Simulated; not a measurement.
One start relaxed at several levels (unnamed code in def2-TZVP with def2 ECPs; no orbitals frozen; PBE unrestricted, r2SCAN unrestricted, B3LYP (VWN5) unrestricted, PBE0 unrestricted, CCSD(T) unrestricted): OsH4, multiplicity 1.

```xyz
5

Os    -0.0463    -0.0416     0.0301
H     -0.0426     0.0001     1.7019
H      1.7096     0.0091    -0.5815
H     -0.8174     1.4466    -0.6073
H     -0.8033    -1.4142    -0.5432
```
Charge 0, spin multiplicity 1.

CCSD(T) started from a stationary point reached with PBE0/def2-TZVP with def2 ECPs. Bonds are judged by distance (1.2 times the sum of covalent radii, 1.32 for bridging hydrogen, 1.5 where pieces are held stiffly; atoms across a flat four-ring of two O, N, S or halogen bridges, and doubly bridged s-block atoms, are not joined).

```tsv
level	first stationary point	lowering from it (kcal/mol)	final structure	point group	Os–H bonds (Å)	lowest mode (cm⁻¹)	rough cost (core-s, shared machine)
PBE	minimum	0.0	same bonds, tetrahedral	Td	1.594	792	20
r2SCAN	minimum	0.0	same bonds, tetrahedral	Td	1.585	832	60
B3LYP (VWN5)	minimum	0.0	same bonds, tetrahedral	Td	1.594 to 1.595	799	30
PBE0	minimum	0.0	same bonds, tetrahedral	Td	1.585	813	50
CCSD(T)	minimum	0.0	same bonds, tetrahedral	Td	1.590	802	1000 (from a pre-relaxed start)
```

No other multiplicity that converged ends lower. Spin–orbit coupling is left out, which matters for heavy atoms.
PBE, r2SCAN, B3LYP (VWN5), PBE0: At the end point <S²> = 0.00.
CCSD(T): At the end point <S²> of the reference = 0.00.
CCSD(T): Frozen orbitals beyond the core potentials: 0.
